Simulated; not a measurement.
`C[Si](C)(C)[AlH2]` and `C[Si](C)(C)O` differ in one atom or group.

PBE0-D4/def2-TZVP geometries, multiplicity 1. Each molecule was computed in one conformer, which needn't be the lowest.

```tsv
property	`C[Si](C)(C)[AlH2]`
LUMO energy (PBE0/def2-TZVPP) / eV	-1.82
HOMO energy (B3LYP/def2-TZVPP) / eV	-6.62
HOMO–LUMO gap (PBE/def2-TZVPP) / eV	3.16
LUMO energy (PBE/def2-TZVPP) / eV	-2.57
size of the dipole moment (ωB97M-V/def2-TZVPP) / D	1.12
HOMO–LUMO gap (ωB97M-V/def2-TZVPP) / eV	8.54
```

(1) Give the same properties after the change, and the shifts. (An estimate is asked.)

Results:

(1) Computed: 
| property | `C[Si](C)(C)O` | shift |
| --- | --- | --- |
| LUMO energy (PBE0/def2-TZVPP) / eV | 0.72 | 2.54 |
| HOMO energy (B3LYP/def2-TZVPP) / eV | -7.77 | -1.15 |
| HOMO–LUMO gap (PBE/def2-TZVPP) / eV | 6.45 | 3.29 |
| LUMO energy (PBE/def2-TZVPP) / eV | -0.08 | 2.49 |
| size of the dipole moment (ωB97M-V/def2-TZVPP) / D | 1.29 | 0.17 |
| HOMO–LUMO gap (ωB97M-V/def2-TZVPP) / eV | 12.36 | 3.82 |

With PBE0 the HOMO falls by 1.19 eV and the LUMO rises by 2.54 eV, so the gap widens by about 3.73 eV. PBE moves the HOMO by -0.81 eV and ωB97M-V by -1.51 eV. Dipoles are sizes alone; their direction can turn.

Positive LUMOs are unbound, so they and the gaps depend on the basis.

B3LYP here is the variant with VWN-RPA as its local correlation; programs differ in this.

Wall-clock times of runs on species here (15 to 16 atoms): PBE0-D4/def2-TZVPP single point (2 runs), 6 to 9 s each on 2 to 4 threads; PBE0-D4/def2-TZVP vibrational analysis (2 runs), 2 to 5.8 min each on 2 to 4 threads, plus one NVIDIA H100 GPU for one of the runs. The processor was Arm Neoverse V2 (where recorded). Some hosts and some GPUs were shared, so the times are rough. The program was a development build.
